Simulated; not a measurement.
Isolated molecules relaxed with PBE0-D4/def2-TZVP; ΔE leaves out vibrations. CBS: MP2 limit from def2 TZ/QZ plus the TZ coupled-cluster correction, frozen cores. DFT in def2-TZVPP. Each species was taken in one conformer, which may not be the lowest.

`[CH3][Al]([NH2])[AlH2]` + `CSC=O` → `[CH3][Al]([NH2])[CH]=O` + `C[S][AlH2]`  (formal exchange of groups at the Al–Al bond)

`[CH3][Al]([NH2])[AlH2]`:

Cartesian coordinates in Å:
```
C 1.229 0.208 1.489
Al -0.050 -0.155 0.052
N -0.899 -1.715 0.083
Al -0.661 1.404 -1.938
H 2.224 0.424 1.087
H 1.325 -0.629 2.187
H 0.932 1.090 2.066
H -0.778 -2.437 0.777
H -1.582 -2.006 -0.598
H 0.078 2.791 -2.227
H -1.816 1.026 -2.977
```

`CSC=O`:

Cartesian coordinates in Å:
```
C -1.107 0.259 -0.354
S -0.274 -0.676 0.931
C 1.390 -0.358 0.489
O 1.750 0.314 -0.436
H -0.831 1.310 -0.291
H -2.177 0.143 -0.187
H -0.838 -0.130 -1.335
H 2.088 -0.863 1.182
```

`[CH3][Al]([NH2])[CH]=O`:

Z-matrix (Å, degrees):
```
C
Al 1 1.942
H 1 1.094 2 110.8
H 1 1.093 2 112.6 3 120.9
H 1 1.094 2 110.8 3 -117.9
N 2 1.769 1 123.2 3 -117.5
C 2 2.022 1 120.8 3 62.5
H 6 1.008 2 125.3 1 -0.1
H 6 1.008 2 124.9 1 179.9
O 7 1.213 2 118.9 1 0.8
H 7 1.123 2 123.9 1 -179.3
```

`C[S][AlH2]`:

```xyz
8

C    -0.370   -0.577    1.201
S     0.518    0.933    0.701
Al    0.502    0.792   -1.462
H     0.290   -1.182    1.822
H    -0.687   -1.161    0.338
H    -1.246   -0.291    1.783
H    -0.209   -0.468   -2.109
H     1.201    1.953   -2.274
```

```
    level  ΔE (kJ/mol)
r2SCAN-D4        -60.1
  PBE0-D4        -56.9
  ωB97X-V        -70.3
     PBE0        -56.5
```

(1) What does CCSD(T)/CBS give? (Estimate.)

Largest T1 diagnostic among the species: 0.016.

## Answers

(1) Computed: -75.6 kJ/mol. The listed levels differ from it by 15.5, 18.7, 5.3, 19.1 kJ/mol.

In def2-TZVPP, CCSD(T) changes the Hartree–Fock value by +13.5 kJ/mol (the triples alone add +4.1 kJ/mol) and MP2 changes it by +8.9 kJ/mol. From PBE to PBE0 (25 % exact exchange), in def2-TZVPP and without D4, ΔE moves by −8.2 kJ/mol.

CCSD(T)/CBS has its own doubt, a few kJ/mol and more with outer-core shells, so smaller differences from it don't rank the levels.

Wall times of runs on species here (8 to 11 atoms): PBE0-D4/def2-TZVPP single point (4 runs), 1.8 to 3.5 s each on 2 to 4 threads; wB97X-V/def2-TZVPP single point (4 runs), 4.8 to 11 s each on 2 to 4 threads; PBE0-D4/def2-TZVP relaxation (4 runs), 15 s to 1.7 min each on 2 to 4 threads; PBE0-D4/def2-TZVP vibrational analysis (3 runs), 93 s to 2.6 min each on 2 threads. They ran on various AMD EPYC and Arm Neoverse processors. The hosts were shared with other jobs. The program was a development build.
